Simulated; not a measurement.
One group Y is varied and pulled off as a radical: Y-Te(OH). Isolated molecules, 0 K electronic values unless said otherwise. Each species was relaxed from one start; no search for lower structures was made at this level. In the def2 sets, heavy atoms carry core potentials. Strings in code marks are SMILES.

B3LYP has the VWN-RPA correlation part, as in Gaussian. 

A: Y = vinyl (`C=C[Te]O` (C–C–Te–O torsion -3°, C–Te–O–H torsion -87°))
B: Y = phenyl (`O[Te]c1ccccc1` (H–O–Te–C torsion 87°, O–Te–C–C torsion 9°))
C: Y = but-3-enyl
D: Y = tert-butyl (`CC(C)(C)[Te]O` (C–C–Te–O torsion 58°, C–Te–O–H torsion 94°))
E: Y = methyl (`C[Te]O` (C–Te–O–H torsion 91°))
F: Y = n-butyl (`C(C[Te]O)CC`)

Task: Order them by adiabatic ionisation energy (no zero-point term) (lowest first) at the level B3LYP-D3(BJ)/def2-TZVP // B3LYP-D3(BJ)/def2-SVP.

Result: B (7.49 eV), D (7.59 eV), F (7.69 eV), C (7.74 eV), A (7.82 eV), E (7.92 eV)
